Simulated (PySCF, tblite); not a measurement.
Isomers of C6H9FSSi. Computed values, GFN2-xTB/tblite, gas phase, harmonic and unscaled. The method is semi-empirical: single wavenumbers can be off by several per cent or more. Modes of hydrogen on silicon and sulfur can be 10 to 20 % off. One conformer each.

Electronic energies: PBE0/pcSseg-1 single points on the GFN2-xTB geometries (PySCF, gas phase).

```
                       SMILES  electronic energy, lowest = 0 (kcal/mol)
C#C[C@@H](C)[C@H]1SC[Si@@H]1F                                       1.0
C#C[C@@H](C)[C@@H]1SC[Si@H]1F                                       0.0
C#C[C@@H]1CSC[C@@H](F)[SiH2]1                                      38.4
           C=C(C#CC[SiH2]S)CF                                      27.9
           Fc1csc(CC[SiH3])c1                                       3.9
```

Task: How do GFN2-xTB zero-point energies change the relative energies?

Result: 
```csv
SMILES,ZPE (kcal/mol),of it from modes above 1550 cm⁻¹,electronic (kcal/mol),"with ZPE, lowest = 0 (kcal/mol)",lowest mode (cm⁻¹),rings
C#C[C@@H](C)[C@@H]1SC[Si@H]1F,81.4,41.5,0.0,0.0,39,1
C#C[C@@H](C)[C@H]1SC[Si@@H]1F,81.4,41.5,1.0,1.0,41,1
Fc1csc(CC[SiH3])c1,79.6,38.0,3.9,2.1,30,1
C=C(C#CC[SiH2]S)CF,77.3,41.6,27.9,23.8,15,0
C#C[C@@H]1CSC[C@@H](F)[SiH2]1,80.1,40.0,38.4,37.0,49,1
```

The zero-point energies span 4.1 kcal/mol, from `C=C(C#CC[SiH2]S)CF` to `C#C[C@@H](C)[C@@H]1SC[Si@H]1F`. The order is unchanged.

Task: And how do the electronic energies of GFN2-xTB itself compare?

Result: `C#C[C@@H](C)[C@@H]1SC[Si@H]1F` 10.0; `C#C[C@@H](C)[C@H]1SC[Si@@H]1F` 10.9; `Fc1csc(CC[SiH3])c1` 0.0; `C=C(C#CC[SiH2]S)CF` 29.6; `C#C[C@@H]1CSC[C@@H](F)[SiH2]1` 41.1 kcal/mol, lowest = 0. Against the energies above, taken from the same isomer `C#C[C@@H](C)[C@@H]1SC[Si@H]1F`, the largest difference is 13.9 kcal/mol.

Task: What do entropy and thermal enthalpy add at 298.15 K and 1 bar (rigid rotor, harmonic oscillator, one conformer each)?

Result: 
```
                       SMILES  point group  symmetry number  S (cal/(mol K))  H − H(0) (kcal/mol)  ZPE + H − H(0) − TS (kcal/mol)
C#C[C@@H](C)[C@@H]1SC[Si@H]1F           C1                1            106.3                 7.76                            57.5
C#C[C@@H](C)[C@H]1SC[Si@@H]1F           C1                1            106.4                 7.77                            57.4
           Fc1csc(CC[SiH3])c1           C1                1            101.7                 7.09                            56.4
C#C[C@@H]1CSC[C@@H](F)[SiH2]1           C1                1            101.0                 7.28                            57.2
```

Not tabulated: `C=C(C#CC[SiH2]S)CF` (lowest mode only 15 cm⁻¹).

Wall-clock times with 18 atoms in the input: PBE0/pcSseg-1 NMR shielding in PySCF (5 runs), 67 to 83 s each. They ran on one thread of Arm Neoverse N1. Each time covers all that its run computed. The hosts were shared with other jobs.
